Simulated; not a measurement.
The numbers below are computed, except where a source is named.
Ca, configuration [Ar] 4s2 (the NIST ground configuration). Level of theory: scalar-relativistic Kohn-Sham, XLYP, spin-unpolarised, spherical densities, finite nucleus; Fermi nuclear charge, rms radius 3.4776 fm (a radial shooting solver on a logarithmic mesh with Libxc functionals).

Local quantities along the radius. ELF = 1/(1 + alpha^2) is the electron localisation function; alpha = (tau - tau_W)/tau_unif compares the Pauli kinetic energy density with that of the uniform gas; s = |grad rho|/(2 (3 pi^2)^(1/3) rho^(4/3)) is the reduced gradient; r v_xc is r times the local exchange-correlation potential (hartree bohr); 4 pi r^2 rho is in e/bohr. tau is taken from the large components.

r (bohr)    ELF       alpha       s   r v_xc  4 pi r^2 rho
0.003778  1.000     0.01361  0.4363  -0.1065        0.8731
0.004958  1.000     0.01431  0.4308  -0.1244         1.426
0.006508  1.000     0.01541  0.4302  -0.1473         2.296
0.008543  1.000     0.01711  0.4346  -0.1759         3.626
0.01121   1.000     0.01972  0.4444  -0.2111         5.581
0.01472   0.999     0.02385  0.4606  -0.2532         8.312
0.01932   0.999     0.03070  0.4850  -0.3021         11.85
0.02536   0.998     0.04287  0.5204  -0.3562         15.98
0.03328   0.996     0.06642  0.5704  -0.4121         20.03
0.04369   0.986      0.1173  0.6395  -0.4639         22.90
0.05734   0.945      0.2407  0.7277  -0.5042         23.42
0.07527   0.760      0.5612  0.8098  -0.5272         21.33
0.0988    0.391       1.248  0.7799  -0.5365         18.23
0.1297    0.257       1.700  0.5221  -0.5543         17.18
0.1702    0.449       1.107  0.3053  -0.6565         19.95
0.2252    0.752      0.5736  0.3433  -0.7961         24.03
0.2956    0.852      0.4165  0.5176  -0.8616         23.51
0.388     0.774      0.5407  0.7914  -0.8280         16.64
0.5093    0.265       1.667   1.018  -0.7256         8.757
0.6685    0.137       2.514  0.4434  -0.6531         6.054
0.8775    0.684      0.6793  0.2637  -0.8831         7.413
1.152     0.875      0.3779  0.5393  -0.9514         7.288
1.512     0.779      0.5330  0.9241  -0.8684         4.465
1.984     0.292       1.556   1.352  -0.7297         1.848
2.605     0.102       2.964   1.082  -0.6469        0.8481
3.419     0.637      0.7556  0.8118  -0.6496        0.6472
4.488     0.992     0.08988   1.275  -0.6224        0.4374
5.89      1.000    0.009563   2.296  -0.5240        0.1819
7.732     1.000   0.0008053   4.634  -0.4233       0.04238
10.15     1.000  0.00004264   11.94  -0.2984      0.004863
13.32     1.000   1.274e-06   40.68  -0.1255     0.0002141

On this mesh the ELF has minima near r = 0.13, 0.58, 2.6 bohr, which separate the shells, and maxima near 0.30 (0.85), 1.2 (0.88).

Timing: the run behind this needed 3.2 s of wall time on one thread (processor not recorded).
